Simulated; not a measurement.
CHF3O3S, charge -1, doublet, at a GFN2-xTB geometry of the parent state (a state made from the parent by changing its charge; the spin is typed, not shown lowest) (a gas-phase anion, which may not be bound at this level).

The input:
Input:
```yaml
crystal:
  periodic: [false, false, false]
  atoms:
    - {symbol: O, position_ang: [1.41469782, -0.49779905, -1.06169565]}
    - {symbol: S, position_ang: [0.80886675, 0.30104012, 0.16311669]}
    - {symbol: O, position_ang: [1.27034678, -0.28302073, 1.37173556]}
    - {symbol: O, position_ang: [0.90598970, 1.68891681, -0.07270317]}
    - {symbol: C, position_ang: [-0.97345522, -0.20872619, -0.06496558]}
    - {symbol: F, position_ang: [-1.73274043, 0.25154402, 0.91428660]}
    - {symbol: F, position_ang: [-1.43423367, 0.23041401, -1.22337302]}
    - {symbol: F, position_ang: [-1.01685156, -1.53813106, -0.06070275]}
    - {symbol: H, position_ang: [1.82502020, -1.32350365, -0.79066498]}
basis:
  gaussian:
    orbitals: pcseg-1.json
hamiltonian:
  xc: cam_b3lyp
total_charge: -1
magnetization: {spin_polarized: true, initial_magnetization: 1}
```
The basis file holds pcseg-1 in the JSON format of the Basis Set Exchange.

**Question.** What does this run give for the <S^2>, number of basis functions, total energy?

**Answer.** 
The <S^2> comes out as 0.752 and the number of basis functions comes out as 121. The total energy is -961.6784 Eh.

A gas-phase anion may not be bound at this level; its values then depend on the basis.
